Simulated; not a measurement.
The plutonium ion Pu30+, configuration [Kr] 4d10 4f14 5s2 5p2. Method: Dirac Kohn-Sham, PBE, spin-unpolarised, spherical densities, finite nucleus; open shells fill j = l - 1/2 first; Fermi nuclear charge, rms radius 5.8948 fm; computed with a radial shooting solver on a logarithmic mesh with Libxc functionals.

Normalised radial functions P(r) = r R(r) (large component), r in bohr:

r          4f5/2
0.001745  0.0000
0.002272  0.0000
0.002958  0.0000
0.003852  0.0000
0.005016  0.0000
0.006531  0.0001
0.008505  0.0003
0.01107   0.0008
0.01442   0.0019
0.01863   0.0045
0.02426   0.0109
0.03158   0.0256
0.04113   0.0580
0.05355   0.1253
0.06973   0.2544
0.0908    0.4780
0.1182    0.8158
0.154     1.2389
0.2005    1.6368
0.261     1.8354
0.3399    1.6978
0.4391    1.2695
0.5717    0.7177
0.7444    0.2845
0.9694    0.0705
1.262     0.0093
1.644     0.0005
2.14      0.0000

4f5/2: eigenvalue -1232.3 eV, 0 radial nodes, <r> = 0.327 bohr, 90 % of the charge inside 0.501 bohr.

Time and hardware: the calculation behind this needed 0.14 s (wall time) on one thread (processor not recorded).
